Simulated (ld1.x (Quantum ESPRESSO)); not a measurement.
**Scattering properties, PAW potential for Ge**

```
Element                 : germanium (Ge)
Generator               : ld1.x (Quantum ESPRESSO) 7.5
Type                    : PAW
Functional              : PBEsol
Relativity              : scalar-relativistic
Frozen core             : [Ar] 3d10
Valence charge          : 4
Reference configuration : 4s2 4p2
Partial waves           : 4s (bound): rcut 1.45, rcutus 1.90 bohr; 4s channel at -0.2 Ry: rcut 1.45, rcutus 1.90 bohr; 4p (bound): rcut 2.25, rcutus 2.55 bohr; 4p channel at 2.05 Ry: rcut 2.25, rcutus 2.55 bohr; 4d channel at 0.25 Ry: rcut 1.65, rcutus 2.00 bohr
Local potential         : all-electron potential smoothed inside 1.65 bohr (lloc = -1)
Core correction         : Bessel-smoothed model core, default radius (core density twice the valence density)
Augmentation charge     : PSQ, inside the norm-conserving radii
```

The phase is arctan(r·u′/u) with u = r·R(r), unwrapped; energies in Ry, scanned from -3 to 5 Ry. A pole is an energy at which the radial function vanishes at the test radius. The pseudo phase is shifted by a multiple of π to meet the all-electron one at the reference energy, and phase errors are pseudo minus all-electron; the curves can meet again beyond the range given. Levels narrower than the energy grid can be missing from the lists of poles.

```
channel  radius (bohr)  reference energy (Ry)  poles, all-electron  poles, pseudo  unbroken range about the reference energy with phases within 0.05 rad  phase error 1 Ry above the reference energy (rad)
      s           2.76                  -0.86                -0.17          -0.17                                                        the whole range                                             -0.000
      p           2.76                  -0.29                 0.88           0.87                                                              below 3.3                                             -0.001
      d           2.76                   0.25          -2.14, 2.73           2.22                                                            -2.1 to 0.8                                             -0.072
```

Phases in the s channel:

```csv
E (Ry),all-electron,pseudo
-3.00,1.311,1.311
-2.76,1.292,1.292
-2.52,1.267,1.267
-2.28,1.233,1.233
-2.04,1.184,1.184
-1.80,1.108,1.108
-1.56,0.967,0.967
-1.32,0.635,0.635
-1.08,-0.251,-0.251
-0.84,-1.070,-1.070
-0.60,-1.371,-1.371
-0.36,-1.507,-1.507
-0.12,-1.586,-1.586
0.12,-1.642,-1.642
0.36,-1.688,-1.688
0.60,-1.730,-1.730
0.84,-1.771,-1.772
1.08,-1.817,-1.818
1.32,-1.872,-1.873
1.56,-1.943,-1.944
1.80,-2.044,-2.046
2.04,-2.200,-2.205
2.28,-2.470,-2.482
2.52,-2.939,-2.965
2.76,-3.531,-3.564
3.00,-3.960,-3.985
3.24,-4.202,-4.220
3.48,-4.342,-4.357
3.72,-4.432,-4.445
3.96,-4.495,-4.506
4.20,-4.540,-4.552
4.44,-4.576,-4.588
4.68,-4.604,-4.617
4.92,-4.628,-4.642
```

Cost: the calculation behind this took 1.1 s of wall time on one thread (processor not recorded).
